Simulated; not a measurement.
Values are calculated unless marked as measured or tabulated.
Sg4+, configuration [Rn] 5f14 6d2.

Code: a radial shooting solver on a logarithmic mesh with Libxc functionals. Model: Dirac Kohn-Sham, HCTH/407, spin-unpolarised, spherical densities, finite nucleus; open shells are shared between the two j in proportion to 2j + 1; Fermi nuclear charge, rms radius 5.97 fm (estimated from 0.836 A^(1/3) + 0.57 fm).

Energy parts (eV):
| part | energy |
|---|---|
| total | -1109165.04 |
| kinetic | 1495522.66 |
| electron-nucleus | -2986404.79 |
| Hartree | 399316.67 |
| exchange-correlation | -17599.58 |

Orbitals (lengths in bohr, moments of r in powers of bohr; <r^-3> diverges for s and p1/2):
orbital  occ.  eigenvalue (eV)   <1/r>  <r^-3>       <r^4>
1s1/2       2        -165116.8   162.5       -   8.839e-08
2s1/2       2        -32723.93   42.70       -  0.00001102
2p1/2       2        -31800.33   42.98       -   5.923e-06
2p3/2       4        -23832.21   26.92   59900  0.00001508
3s1/2       2        -8657.254   15.19       -   0.0003930
3p1/2       2        -8214.169   15.17       -   0.0003215
3p3/2       4        -6311.267   10.88   15850   0.0006312
3d3/2       4        -5614.876   10.79    2864   0.0003843
3d5/2       6        -5267.383   10.08    1998   0.0004594
4s1/2       2        -2418.549   6.500       -    0.007484
4p1/2       2        -2206.308   6.410       -    0.007306
4p3/2       4        -1675.734   4.946    4522     0.01315
4d3/2       4        -1342.704   4.780   791.0     0.01274
4d5/2       6        -1252.105   4.526   533.5     0.01477
4f5/2       6        -812.9939   4.304   142.3     0.01276
4f7/2       8        -786.9527   4.209   130.2     0.01367
5s1/2       2        -617.8285   2.983       -      0.1146
5p1/2       2        -526.2073   2.877       -      0.1282
5p3/2       4        -381.2136   2.307    1227      0.2333
5d3/2       4        -247.2864   2.096   188.8      0.3322
5d5/2       6        -226.1751   1.991   124.5      0.3921
6s1/2       2        -131.4341   1.275       -       2.372
6p1/2       2        -101.4306   1.160       -       3.386
6p3/2       4         -75.3254  0.9253   207.8       7.027
5f5/2       6         -73.3737   1.554   21.51       1.266
5f7/2       8         -69.6024   1.511   19.20       1.419
6d3/2     0.8         -41.6442  0.6962   19.99       22.14
6d5/2     1.2         -39.4595  0.6596   12.80       26.71

The highest occupied level is 6d5/2 at -39.459 eV. The density falls to 0.001 e/bohr^3 at r = 3.38 bohr.

Time and hardware: the run behind this took 0.17 s of wall time on one thread (processor not recorded).
